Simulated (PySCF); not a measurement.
Constitutional and geometric isomers with formula CH7B2N. Isolated molecules, 0 K electronic values unless said otherwise. One relaxed conformer stands for each flexible species; it need not be the lowest. Strings in code marks are SMILES.

The T1 excitation (TDA) from two functionals at the same geometries (B3LYP-D3(BJ)/def2-TZVP), both in PySCF: PBE-D3(BJ)/def2-TZVP and ωB97X-D3(BJ)/def2-TZVP. Excitations are Tamm–Dancoff values on a coarser integration grid. The basis has no diffuse functions, so Rydberg states are missing or too high.

```
species                        PBE-D3(BJ)/def2-TZVP (eV)  ωB97X-D3(BJ)/def2-TZVP (eV)
-----------------------------  -------------------------  ---------------------------
`BBCN`                                              2.43                         4.18
`BCNB`                                              3.69                         5.13
`BNBC` (B–N–B–C torsion 180°)                       5.23                         6.15
`BN(B)C`                                            4.79                         5.74
`BC(N)B`                                            2.75                         4.44
`B(N)CB`                                            4.54                         5.41
`B(NC)B`                                            3.46                         4.08
`CBBN` (C–B–B–N torsion 93°)                        3.66                         4.27
```

Over these rows, drawn at random from the members with no instability flagged (it was tested for open shells, ions and some series alone), PBE minus ωB97X-D3(BJ): mean -1.11 eV, from -1.75 eV to -0.61 eV.
